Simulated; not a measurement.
A set of 12 reactions (group exchange), with CCSD(T)/CBS values in kJ/mol:

```json
{"reaction": "`[BH2][SnH2][C]#C` + `BF` → `[BH2][SnH2][BH]F` + `C#C`", "ΔE": "32.8"}
{"reaction": "`Cc1nccs1` + `CCBO` → `CCB(C)O` + `c1cscn1`", "ΔE": "-33.6"}
{"reaction": "`CB(F)[SiH2]O` + `[SiH3][SnH3]` → `O[SiH2][SnH2][SiH3]` + `CBF`", "ΔE": "-58.9"}
{"reaction": "`C=C=C[CH2][GeH3]` + BH₃ → `B[CH2][GeH3]` + `C=C=C`", "ΔE": "-65.3"}
{"reaction": "`S[SiH](S)Cl` + `FCC(F)(F)F` → `FC[SiH](S)Cl` + `FC(F)(F)S`", "ΔE": "118.5"}
{"reaction": "`[Br][Al]1[CH2][CH2]1` + `[AlH2][SiH3]` → `[SiH3][AlH][Al]1[CH2][CH2]1` + HBr", "ΔE": "118.1"}
{"reaction": "`[F][GeH]([SH])[Cl]` + `C=NCO` → `C=[N][GeH]([F])[Cl]` + `OCS`", "ΔE": "50.3"}
{"reaction": "`N[SiH2][SiH2]F` + `C=C` → `C=C[SiH2][SiH2]F` + NH₃", "ΔE": "36.9"}
{"reaction": "`C[SiH]1B[SiH2]1` + `C[SiH3]` → `C[SiH2][SiH]1B[SiH2]1` + CH₄", "ΔE": "-24.5"}
{"reaction": "`N[C](=O)[SnH3]` + `F[SiH2]Cl` → `NC(=O)[SiH](F)Cl` + `[SnH4]`", "ΔE": "-8.1"}
{"reaction": "`FC([SiH3])SS` + `[NH2][AlH][SiH2]O` → `[NH2][Al]([SiH3])[SiH2]O` + `FCSS`", "ΔE": "-27.2"}
{"reaction": "`C=N[SiH2]O[SiH3]` + `CBr` → `[SiH3]O[SiH2]Br` + `C=NC`", "ΔE": "-55.6"}
```

Isolated molecules relaxed with PBE0-D4/def2-TZVP; ΔE leaves out vibrations. CCSD(T)/CBS is the MP2 limit (def2-TZVPP, def2-QZVPP) plus CCSD(T) − MP2 in def2-TZVPP, frozen cores. This one scheme is used for every species. DFT in def2-TZVPP. B3LYP here is the variant with VWN-RPA as its local correlation; programs differ in this. def2 core potentials past Kr. For Br, Ge, Sn outer-core shells are correlated without core-valence functions, which leaves a few kJ/mol of doubt a bond. Scalar relativity is left out up to krypton. One conformer a species, not always the lowest.

Problem. Give the mean, mean absolute and largest difference (level minus CCSD(T)/CBS, kJ/mol) for: PBE-D4, ωB97X-V, ωB97M-V, B2PLYP, r2SCAN, B3LYP, HF/def2-TZVPP, SCS-MP2/def2-TZVPP, CCSD/def2-TZVPP, CCSD(T)/def2-TZVPP, MP2/def2-QZVPP, SCS-MP2/def2-QZVPP, HF/CBS(def2), MP2/CBS(def2). (An estimate is asked.)

Solution. Computed: 
| level | mean | mean absolute | largest |
| --- | --- | --- | --- |
| PBE-D4 | -7.2 | 9.2 | -30.1 |
| ωB97X-V | 1.1 | 3.2 | 9.0 |
| ωB97M-V | 1.3 | 4.9 | 11.3 |
| B2PLYP | 1.4 | 3.1 | 7.5 |
| r2SCAN | -3.2 | 5.1 | -10.6 |
| B3LYP | 0.0 | 5.2 | 9.4 |
| HF/def2-TZVPP | 8.6 | 10.5 | 29.5 |
| SCS-MP2/def2-TZVPP | 4.6 | 4.9 | 13.2 |
| CCSD/def2-TZVPP | 1.8 | 3.2 | 6.8 |
| CCSD(T)/def2-TZVPP | 0.7 | 2.5 | 6.5 |
| MP2/def2-QZVPP | 2.7 | 3.8 | 11.3 |
| SCS-MP2/def2-QZVPP | 4.3 | 4.9 | 13.2 |
| HF/CBS(def2) | 8.8 | 10.4 | 29.2 |
| MP2/CBS(def2) | 2.4 | 4.3 | 12.8 |

The largest T1 diagnostic in the set is 0.017, for `[SiH3][AlH][Al]1[CH2][CH2]1` (customary mark 0.02).

CCSD(T)/CBS is a level of theory with its own doubt, and the functionals carry their triple-zeta basis error, so these figures describe this set and don't rank the functionals.

Wall times of runs on species here (2 to 14 atoms): PBE-D4/def2-TZVPP single point (48 runs), 0.3 to 6.5 s each on 2 to 4 threads, plus one NVIDIA H100 GPU for one of the runs; B97M-V/def2-TZVPP single point (40 runs), 0.85 to 17 s each on 2 to 4 threads; wB97X-V/def2-TZVPP single point (48 runs), 0.75 to 15 s each on 2 to 4 threads, plus one NVIDIA H100 GPU for one of the runs; wB97M-V/def2-TZVPP single point (48 runs), 0.9 to 22 s each on 2 to 4 threads, plus one NVIDIA H100 GPU for one of the runs; PBE0-D4/def2-TZVP relaxation (48 runs), 0.85 s to 3.2 min each on 2 to 4 threads, plus one NVIDIA H100 GPU for 2 of the runs; PBE0-D4/def2-TZVP vibrational analysis (40 runs), 1.7 s to 4 min each on 2 to 4 threads, plus one NVIDIA H100 GPU for one of the runs. They ran on various AMD EPYC, Arm Neoverse and Intel Xeon processors (where recorded). Some hosts and some GPUs were shared, and the program was a development build.
